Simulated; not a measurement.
Input (CCSD(T)/def2-SVPD):

Input:
```yaml
crystal:
  periodic: [false, false, false]
  atoms:
    - {symbol: Ca, position_ang: [-0.00000000, -0.00000000, -0.52111138]}
    - {symbol: O, position_ang: [0.00000000, 0.00000000, 1.30277845]}
basis:
  gaussian:
    orbitals: def2-SVPD
magnetization: {spin_polarized: true, initial_magnetization: 2}
correlation: {method: ccsd_t, electrons: outside_noble_gas}
```

Output:

```
WARN dft: RAYON_NUM_THREADS=1 ignored (pool sized by the plan → 1); use --threads N
Functional definition: HF
integrals: 0.03 GiB planned
530 factors; integrals over basis functions are off by at most 4.9e-4 eV
mean field: 0.10 GiB planned
mean field evaluation 1: about -20445.4350 eV, gradient 2.0e1 eV
mean field evaluation 2: about -20445.4579 eV, gradient 2.0e1 eV
mean field evaluation 4: about -20447.5818 eV, gradient 1.6e0 eV
mean field evaluation 8: about -20447.6522 eV, gradient 1.2e-1 eV
mean field evaluation 16: about -20446.9178 eV, gradient 1.2e1 eV
mean field evaluation 32: about -20440.3283 eV, gradient 1.9e1 eV
mean field evaluation 64: about -20446.5233 eV, gradient 2.4e0 eV
mean field evaluation 96: about -20447.6504 eV, gradient 6.6e-2 eV
mean field evaluation 128: about -20445.4898 eV, gradient 7.2e-2 eV
mean field evaluation 160: about -20447.3436 eV, gradient 1.8e0 eV
mean field evaluation 192: about -20445.4898 eV, gradient 1.2e-2 eV
mean field evaluation 224: about -20445.7294 eV, gradient 1.8e-2 eV
mean field evaluation 256: about -20444.1577 eV, gradient 9.6e-3 eV
mean field evaluation 288: about -20440.9660 eV, gradient 9.9e0 eV
mean field evaluation 320: about -20447.3946 eV, gradient 1.8e-4 eV
mean field evaluation 352: about -20445.2495 eV, gradient 5.5e-4 eV
mean field evaluation 384: about -20445.0220 eV, gradient 3.1e-1 eV
mean field evaluation 416: about -20445.5449 eV, gradient 3.3e-1 eV
mean field evaluation 448: about -20445.7294 eV, gradient 1.9e-3 eV
mean field evaluation 480: about -20444.4105 eV, gradient 2.9e-1 eV
mean field evaluation 512: about -20444.1557 eV, gradient 3.0e-1 eV
mean field evaluation 544: about -20444.3267 eV, gradient 1.6e0 eV
mean field evaluation 576: about -20442.8848 eV, gradient 3.3e0 eV
mean field evaluation 608: about -20442.9459 eV, gradient 2.1e-2 eV
mean field evaluation 640: about -20447.6526 eV, gradient 1.0e-1 eV
mean field evaluation 672: about -20445.7294 eV, gradient 1.4e-3 eV
mean field evaluation 704: about -20445.3822 eV, gradient 1.9e0 eV
mean field evaluation 736: about -20445.6360 eV, gradient 4.9e0 eV
mean field evaluation 768: about -20444.4140 eV, gradient 1.6e-2 eV
mean field evaluation 800: about -20445.4898 eV, gradient 4.1e-2 eV
mean field evaluation 832: about -20444.7884 eV, gradient 5.0e0 eV
mean field evaluation 864: about -20444.1578 eV, gradient 5.5e-3 eV
mean field evaluation 896: about -20440.7364 eV, gradient 6.9e0 eV
mean field evaluation 928: about -20440.9716 eV, gradient 1.1e0 eV
mean field evaluation 960: about -20438.8947 eV, gradient 4.9e0 eV
mean field evaluation 992: about -20447.3946 eV, gradient 2.5e-3 eV
mean field evaluation 1024: about -20445.0194 eV, gradient 5.8e0 eV
mean field evaluation 1056: about -20445.4898 eV, gradient 1.1e-2 eV
mean field evaluation 1088: about -20445.0355 eV, gradient 3.5e-1 eV
mean field evaluation 1120: about -20444.3142 eV, gradient 2.2e-1 eV
mean field -20447.65285159 eV, -751.4373823789 hartree, gradient 1.6e-6 eV, S^2 2.009431; 18 other end points of the search recorded, 0 dependent functions left out
determinant -20447.65285159 eV, -751.4373823789 hartree, with singles and doubles -20452.43902128 eV, -751.6132708708 hartree
determinant -20447.39463362 eV, -751.4278930438 hartree, with singles and doubles -20452.12559864 eV, -751.6017528012 hartree
determinant -20445.72941559 eV, -751.3666974097 hartree, with singles and doubles -20450.52830394 eV, -751.5430533038 hartree
determinant -20445.54943538 eV, -751.3600832591 hartree, with singles and doubles -20450.27863778 eV, -751.5338782416 hartree
determinant -20445.48983517 eV, -751.3578929917 hartree, with singles and doubles -20450.22397617 eV, -751.5318694645 hartree
determinant -20445.24952328 eV, -751.3490616928 hartree, with singles and doubles -20450.13860467 eV, -751.5287321197 hartree
determinant -20445.02714421 eV, -751.3408894127 hartree, with singles and doubles -20449.84803740 eV, -751.5180539695 hartree
determinant -20444.41398844 eV, -751.3183563537 hartree, with singles and doubles -20449.25336704 eV, -751.4962002368 hartree
determinant -20444.15776036 eV, -751.3089401455 hartree, with singles and doubles -20448.93921505 eV, -751.4846553641 hartree
determinant -20447.65285159 eV, -751.4373823789 hartree, with singles and doubles -20452.45698480 eV, -751.6139310182 hartree
determinant -20447.39463362 eV, -751.4278930438 hartree, with singles and doubles -20452.14122500 eV, -751.6023270594 hartree
10 core orbitals not correlated
reference -20447.65285159 eV, -751.4373823789 hartree; 5, 3 occupied and 35, 37 virtual orbitals, 530 factors
second order -4.49770409 eV of doubles, -0.00000000 eV of singles
coupled cluster: 0.10 GiB planned
cycle   1  -4.80413292 eV  change    3.0e-7 eV  update   4.5e-6
perturbative correction -0.12129620 eV, -0.0044575532 hartree
Total energy: -20452.57828071 eV, -751.6183885605 hartree
```
